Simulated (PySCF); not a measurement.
Dipole moment and polarisability of (MeGaO)3 ring

Compound: (MeGaO)3 ring, C3H9Ga3O3.
Structure used (PBE0-D3(BJ)/def2-SVP), in Å, numbered top down from 1:
```xyz
18
C3H9Ga3O3 angstrom
Ga    -0.2705   -1.7338    0.5552
C     -0.4841   -3.5664    1.1748
O      0.5249   -1.3192   -0.9955
Ga     0.8020    0.3367   -1.6196
C      1.7458    0.6919   -3.2837
O      0.1582    1.6378   -0.5696
Ga    -0.6468    1.3996    1.0126
C     -1.2485    2.8747    2.1308
O     -0.8326   -0.3160    1.4948
H     -1.4302   -3.6811    1.7222
H     -0.4589   -4.2665    0.3285
H      0.3399   -3.8185    1.8599
H      1.2360    1.4796   -3.8565
H      1.8149   -0.2199   -3.8923
H      2.7646    1.0422   -3.0578
H     -2.2060    2.6269    2.6103
H     -0.5074    3.0552    2.9245
H     -1.3576    3.7938    1.5391
```

Level: CAM-B3LYP/def2-SVPD (PySCF), static field, nuclei fixed, core orbitals frozen in the response. The polarisability tensor in these axes (au):

```
x    98.05  -1.53 -21.03
y    -1.53 137.06  -0.92
z   -21.03  -0.92 126.07
```

**Question.** Give the principal values, the mean and the anisotropy Δα = √{½[(α1 − α2)² + (α2 − α3)² + (α1 − α3)²]}.

**Answer.** Principal values 86.73, 137.09 and 137.36 au; mean 120.39 au = 17.84 Å³ = 19.85 × 10⁻⁴⁰ C²·m²/J; Δα = 50.50 au (42 % of the mean).

**Question.** What is the dipole moment?

**Answer.** 0.09 D at this geometry.

**Question.** Estimate the molar refractivity from the static electronic polarisability.

**Answer.** Lorentz–Lorenz: R = (4π/3)N_A α = 2.5225 cm³/(mol·Å³) × 17.84 Å³ = 45.0 cm³/mol, in the limit of long wavelengths.

**Question.** What depolarisation ratio follows for Rayleigh scattering of linearly polarised light, taking the static tensor?

**Answer.** ρ = 3Δα²/(45ᾱ² + 4Δα²) = 7649.4/(652245 + 10199.2) = 0.0115.

**Question.** Form Σ f/ω² (atomic units) for the 15 lowest TDDFT singlets, given as eV and f, and set it beside the mean polarisability, which is this sum over all singlets: 6.14, 0.1713; 6.15, 0.1712; 6.47, 0.0000; 6.47, 0.0001; 6.77, 0.0003; 6.77, 0.0003; 6.78, 0.0000; 6.89, 0.0096; 7.01, 0.1451; 7.01, 0.1513; 7.05, 0.0370; 7.05, 0.0396; 7.20, 0.0001; 7.39, 0.0148; 7.46, 0.1379.

**Answer.** They add up to 14.52 au, 12.1 % of the 120.39 au; the largest single term is 3.36 au, from the state at 6.14 eV. Terms in order: 3.36, 3.35, 0.00, 0.00, 0.00, 0.00, 0.00, 0.15, 2.19, 2.28, 0.55, 0.59, 0.00, 0.20, 1.83 au. Higher excitations give the rest. The strengths listed sum to 0.879.

Geometry: PBE0-D3(BJ)/def2-SVP, one conformer, isolated molecule. The calculation is non-relativistic, for gallium too.

These values come from a run that also computed excited states. Time: 1.7 min wall, 3.7 min CPU (with the writing of density and orbital grids); peak memory 2.5 GiB. Hardware: Intel Xeon 6975P-C, 2 threads (shared host).
